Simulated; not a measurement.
All-electron atom: Cl2+ in [Ne] 3s2 3p3. Method: non-relativistic Kohn-Sham, PBE, spin-polarised, spherical densities, point nucleus; open shells are filled with parallel spins first; computed with a radial shooting solver on a logarithmic mesh with Libxc functionals.

Normalised radial functions P(r) = r R(r), r in bohr:

r,3s up,3s down
0.007726,0.0886,0.0889
0.009822,0.1086,0.1089
0.01239,0.1308,0.1312
0.01575,0.1565,0.1569
0.02002,0.1840,0.1844
0.02545,0.2112,0.2117
0.03235,0.2348,0.2354
0.04113,0.2496,0.2502
0.05228,0.2485,0.2491
0.06646,0.2228,0.2233
0.08449,0.1638,0.1641
0.1074,0.0657,0.0656
0.1355,-0.0648,-0.0652
0.1722,-0.2219,-0.2227
0.2189,-0.3693,-0.3704
0.2783,-0.4581,-0.4591
0.3538,-0.4351,-0.4351
0.4497,-0.2653,-0.2633
0.5717,0.0412,0.0461
0.7268,0.4159,0.4223
0.9239,0.7475,0.7490
1.175,0.9206,0.9124
1.493,0.8706,0.8609
1.883,0.6517,0.6509
2.394,0.3726,0.3844
3.043,0.1592,0.1724
3.869,0.0481,0.0552
4.918,0.0094,0.0117

3s up: eigenvalue -46.207 eV, 2 radial nodes at r = 0.122, 0.556 bohr, <r> = 1.44 bohr, 90 % of the charge inside 2.14 bohr. 3s down: eigenvalue -42.110 eV, 2 radial nodes at r = 0.121, 0.554 bohr, <r> = 1.45 bohr, 90 % of the charge inside 2.18 bohr.

The calculation behind this took 0.09 s of wall time on one thread (processor not recorded).
